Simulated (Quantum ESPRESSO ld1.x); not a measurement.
Results of a calculation; reference values are marked as such.
Species: Fr V. Configuration: [Hg] 6p3 (the NIST ground configuration).

Level of theory: Dirac Kohn-Sham, PW91, spin-unpolarised, spherical densities, point nucleus; open shells fill j = l - 1/2 first (ld1.x of Quantum ESPRESSO 7.5).

Energy parts (hartree):
part                     energy
total                 -24327.36
kinetic                29030.16
electron-nucleus      -62022.03
Hartree                 9098.38
exchange-correlation    -433.87

Orbitals (lengths in bohr, moments of r in powers of bohr; <r^-3> diverges for s and p1/2; r(max) is where P^2 peaks):
\begin{tabular}{lrrrrrr}
orbital & occ. & eigenvalue (hartree) & r(max) & <r> & <r^-3> & <r^2> \\ \hline
1s1/2 & 2 & -3721.21 & 0.008939 & 0.01479 & - & 0.0003051 \\
2s1/2 & 2 & -681.249 & 0.05273 & 0.06144 & - & 0.004539 \\
2p1/2 & 2 & -655.620 & 0.03815 & 0.05010 & - & 0.003164 \\
2p3/2 & 4 & -548.644 & 0.04646 & 0.05966 & 28880 & 0.004337 \\
3s1/2 & 2 & -169.113 & 0.1485 & 0.1598 & - & 0.02936 \\
3p1/2 & 2 & -157.516 & 0.1380 & 0.1506 & - & 0.02654 \\
3p3/2 & 4 & -133.241 & 0.1546 & 0.1679 & 6991 & 0.03276 \\
3d3/2 & 4 & -114.555 & 0.1195 & 0.1453 & 1236 & 0.02477 \\
3d5/2 & 6 & -109.499 & 0.1239 & 0.1505 & 980.8 & 0.02644 \\
4s1/2 & 2 & -42.0174 & 0.3320 & 0.3499 & - & 0.1383 \\
4p1/2 & 2 & -36.8921 & 0.3287 & 0.3495 & - & 0.1391 \\
4p3/2 & 4 & -30.7498 & 0.3617 & 0.3849 & 1782 & 0.1684 \\
4d3/2 & 4 & -22.4950 & 0.3508 & 0.3850 & 291.1 & 0.1710 \\
4d5/2 & 6 & -21.3527 & 0.3606 & 0.3959 & 225.2 & 0.1806 \\
4f5/2 & 6 & -10.5614 & 0.3121 & 0.3943 & 52.94 & 0.1838 \\
4f7/2 & 8 & -10.2813 & 0.3164 & 0.4000 & 49.87 & 0.1890 \\
5s1/2 & 2 & -9.57622 & 0.7046 & 0.7499 & - & 0.6291 \\
5p1/2 & 2 & -7.69490 & 0.7309 & 0.7885 & - & 0.6988 \\
5p3/2 & 4 & -6.37519 & 0.8040 & 0.8706 & 380.1 & 0.8517 \\
5d3/2 & 4 & -3.66200 & 0.8921 & 1.010 & 47.98 & 1.163 \\
5d5/2 & 6 & -3.47731 & 0.9179 & 1.042 & 36.55 & 1.236 \\
6s1/2 & 2 & -2.40053 & 1.552 & 1.685 & - & 3.162 \\
6p1/2 & 2 & -1.88485 & 1.711 & 1.881 & - & 3.949 \\
6p3/2 & 1 & -1.66648 & 1.891 & 2.072 & 62.99 & 4.789 \\
\end{tabular}

The highest occupied level is 6p3/2 at -45.347 eV. The density falls to 0.001 e/bohr^3 at r = 3.52 bohr.

Run time: the run behind this took 0.83 s (wall time) on one thread (processor not recorded).
